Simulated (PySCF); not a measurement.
# How the method moves the HOMO and LUMO of `OCc1ccco1`

Compound: C₅H₆O₂.
Z-matrix (Å and degrees, PBE0-D3(BJ)/def2-SVP geometry), rows numbered from 1:
```
O 
C   1  1.4038
C   2  1.4870  1  113.24
C   3  1.3646  2  134.62  1  -114.68
C   4  1.4310  3  106.31  2   178.06
C   5  1.3616  4  105.89  3    -0.29
O   6  1.3497  5  110.30  4     0.43
H   1  0.9635  2  107.26  3   -55.26
H   2  1.1095  1  111.41  3   123.49
H   2  1.0992  1  107.53  3  -119.61
H   4  1.0878  3  126.12  2    -1.63
H   5  1.0878  4  127.57  3   179.95
H   6  1.0869  5  133.39  4  -179.65
```

Basis pcSseg-1 throughout (PySCF), one geometry. Geometry: PBE0-D3(BJ)/def2-SVP, one conformer, isolated molecule.

Question: How do the orbital energies, the gap and the dipole change with the method?

Answer: 
```csv
method,kind,HOMO (eV),LUMO (eV),gap (eV),μ (D),SCF cycles
B97-D,GGA,-5.56,-0.79,4.77,1.55,16
KT2,GGA,-5.61,-0.87,4.74,1.50,17
BP86,GGA,-5.74,-0.97,4.76,1.53,15
B97-2,global hybrid,-6.44,0.02,6.46,1.62,14
B3LYP,global hybrid,-6.47,-0.14,6.33,1.64,14
PBE0,global hybrid,-6.69,0.08,6.77,1.63,14
BHandHLYP,global hybrid,-7.55,1.15,8.70,1.76,13
CAM-B3LYP,range-separated hybrid,-7.96,1.22,9.18,1.69,14
```

The HOMO spans 2.40 eV, from B97-D down to CAM-B3LYP, and the gap runs from 4.74 eV (KT2) to 9.18 eV (CAM-B3LYP). Over the methods B97-D (0 %), KT2 (0 %), BP86 (0 %), B97-2 (21 %), B3LYP (20 %), PBE0 (25 %), BHandHLYP (50 %), a straight line through the gap against the share of exact exchange rises by 0.79 eV for each 10 % (correlation coefficient 1.000). The dipole ranges from 1.50 D (KT2) to 1.76 D (BHandHLYP). This basis has no diffuse functions.

The vertical ΔSCF ionisation energy at wB97X-D/def2-SVPD is 8.77 eV; −ε(HOMO) comes closest to it with CAM-B3LYP (7.96 eV).

Time and hardware: 9 timed runs behind this (inputs of 13 atoms) took 13 to 45 s of wall time each (median 17 s), on one thread (processor not recorded). For example: B97-2/pcSseg-1 NMR shielding, 13 s; PBE0/pcSseg-1 NMR shielding, 13 s; B3LYP/pcSseg-1 NMR shielding, 14 s; B97-D/pcSseg-1 NMR shielding, 19 s; KT2/pcSseg-1 NMR shielding, 20 s; TDDFT wB97X-D/def2-SVPD, 45 s. The times give a sense of scale, and aren't a controlled comparison.
